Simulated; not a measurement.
Kr+, 35 electrons, occupied as [Ar] 3d8 4s2 4p5 4f2 (not the ground configuration). Calculated with a radial shooting solver on a logarithmic mesh with Libxc functionals: Dirac Kohn-Sham, LDA (Slater exchange, Perdew-Zunger correlation), spin-unpolarised, spherical densities, finite nucleus; open shells fill j = l - 1/2 first; Fermi nuclear charge, rms radius 4.1884 fm.

Normalised radial functions P(r) = r R(r) (large component), r in bohr:

```
   r/bohr * 3d5/2, o 4d3/2, + 4f5/2 (the largest magnitude, 1.35, reaches the edge; | marks zero, & curves that meet)
 0.001392                             &
 0.001886                             &
 0.002556                             &
 0.003492                             &
 0.004733                             &
 0.006414                             &
 0.008693                             &
  0.01178                             &
   0.0161                             &
  0.02181                             &
  0.02956                             &
  0.04007                             &*
   0.0543                             &*
  0.07359                             +o *
   0.1005                             + o   *
   0.1363                             +  o      *
   0.1847                             +   o           *
   0.2503                             +     o               *
   0.3392                             +      o                   *
   0.4634                             +    o                     *
    0.628                             +o                    *
   0.8511                        o    |+            *
    1.153                  o          |+     *
    1.563               o             | &
    2.136               o             *   +
    2.894                   o         *    +
    3.923                        o    *      +
    5.316                           o *       +
    7.205                             &      +
    9.843                             &   +
    13.34                             & +
    18.08                             &
```

3d5/2: eigenvalue -140.65 eV, 0 radial nodes, <r> = 0.526 bohr, 90 % of the charge inside 0.849 bohr. 4d3/2 (empty): eigenvalue -15.402 eV, 1 radial node at r = 0.671 bohr, <r> = 2.16 bohr, 90 % of the charge inside 3.34 bohr. 4f5/2: eigenvalue -3.163 eV, 0 radial nodes, <r> = 6.29 bohr, 90 % of the charge inside 9.52 bohr.

Cost: the calculation behind this took 0.16 s on one thread (processor not recorded).
